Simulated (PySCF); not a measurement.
# What settings do to a single point of Ra(HCS2)2

The sound run of Ra(HCS2)2 (singlet) uses PySCF 2.14.0, RKS B3LYP, Ra CRENBL with ECP78, S def2-SVP, C def2-SVP, H def2-SVP; non-relativistic Hamiltonian with scalar-relativistic core potentials where named; density fitting; no spin-orbit coupling, grid (50, 194), threshold 1e-8 Eh and 55 cycles, at the relaxed geometry:

```xyz
9

Ra    0.0000    0.0000    0.0000
S     1.0956    1.0956    2.7860
S    -1.0956   -1.0956    2.7860
C     0.0000    0.0000    3.4764
H     0.0000    0.0000    4.5783
S     1.0956   -1.0956   -2.7860
S    -1.0956    1.0956   -2.7860
C     0.0000    0.0000   -3.4764
H     0.0000    0.0000   -4.5783
```

There Ra1 has a Mulliken charge of 1.07 e and the dipole about the centre of mass is 0.00 D. Each run below changes one thing and starts from free metal ions and neutral atoms unless it says otherwise; with 55 cycles, smearing, a level shift and second-order steps follow where DIIS fails, and their cycles count. Energy shifts count from the sound run.

| change | outcome | cycles | energy shift (eV) | largest force component (eV/Å) | charge on Ra1 (e) | dipole about the centre of mass (D) |
| --- | --- | --- | --- | --- | --- | --- |
| charge changed by +1, spin kept, limit 71 cycles | refused | – | – | – | – | – |
| grid (99, 590) | converged | 9 | -0.0018 | 0.01 | 1.07 | 0.00 |
| all coordinates × 0.94 | converged | 9 | 1.31 | 3.22 | 1.04 | 0.00 |
| threshold 1e-06 | converged | 8 | 0.0000 | 0.00 | 1.07 | 0.00 |

Question: How does the run with this change end: cycle limit 8?

Answer: outcome not converged, cycles 8.

Forces carry noise of the integration grid, about 0.01 to 0.03 eV/Å.

A frequency check found unstable modes (2, the lowest at -4 cm⁻¹), so the relaxed geometry is a saddle point, or these are noise.

Cost: 6 of the runs behind this (PySCF; inputs of 9 atoms; 1 unconverged or failed) lasted 2.1 to 38 s of wall time each (median 8.2 s), on 4 threads of Arm Neoverse V2. The hosts were shared with other jobs, which can slow a run.
